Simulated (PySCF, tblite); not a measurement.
Isomers of C2H4SSi, one GFN2-xTB conformer each. Single-point energies are computed at PBE0/pcSseg-1 (PySCF, gas phase, no added dispersion term), electronic only.

**Question.** Rank them by PBE0/pcSseg-1 energy, lowest first (kJ/mol).
A. `[CH:1]#[C:2][SiH2:3][SH:4]` with C2–Si3–S4–H -59°
B. `C(=C[SiH3])=S`
C. `[SiH2]1SC=C1`

**Answer.** C (0.0), A (45.5), B (63.5).

As drawn, the lowest has a four-membered ring, which the highest lacks; the highest has cumulated double bonds and a C=S bond, which the lowest lacks. GFN2-xTB itself gives, in the same order: 0.0, 54.4, 54.5. Both levels put the same isomer lowest; measured from each level's own lowest isomer, the values differ by up to 9.0 kJ/mol ([SiH3]C=C=S: 54.5 against 63.5).

**Question.** Which frontier levels, dipoles and rotational constants go with these structures?

**Answer.** 
```tsv
SMILES	HOMO (eV, PBE0/pcSseg-1)	LUMO (eV)	dipole (D)	A, B, C (MHz)
C1=CS[SiH2]1	-6.32	-0.65	2.01	7480, 5244, 3203
C#C[SiH2]S	-7.44	-0.62	1.78	10169, 2355, 1975
[SiH3]C=C=S	-6.69	-2.08	1.38	20366, 1770, 1659
```

**Question.** What happens when harmonic zero-point energies from GFN2-xTB frequencies are added?

**Answer.** 
```csv
SMILES,ZPE (kJ/mol),electronic (kJ/mol),with ZPE (kJ/mol)
C1=CS[SiH2]1,127.0,0.0,0.0
C#C[SiH2]S,114.2,45.5,32.8
[SiH3]C=C=S,115.1,63.5,51.7
```

The zero-point energies span 12.8 kJ/mol. The order is unchanged.

Wall time of the runs with 8 atoms in the input: PBE0/pcSseg-1 NMR shielding in PySCF (3 runs), 6 to 16 s each. They ran on one thread of various Arm Neoverse and Intel Xeon processors. The hosts were shared with other jobs, which can slow a run.
